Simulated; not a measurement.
Harmonic frequencies (cm⁻¹) at PBE0-D4/def2-TZVP from the program: 1810.

Which molecule is it?
A. `[CdH+]`
B. `N#[O+]`
C. `S=BCl`
D. `O=[Se]` (triplet)

A.

Wall-clock times of runs on species here: PBE0-D4/def2-TZVP vibrational analysis (4 runs), 3.7 to 26 s each. They ran on 2 to 4 threads of AMD EPYC 7R13 or Arm Neoverse V1. Shared hosts; development build.
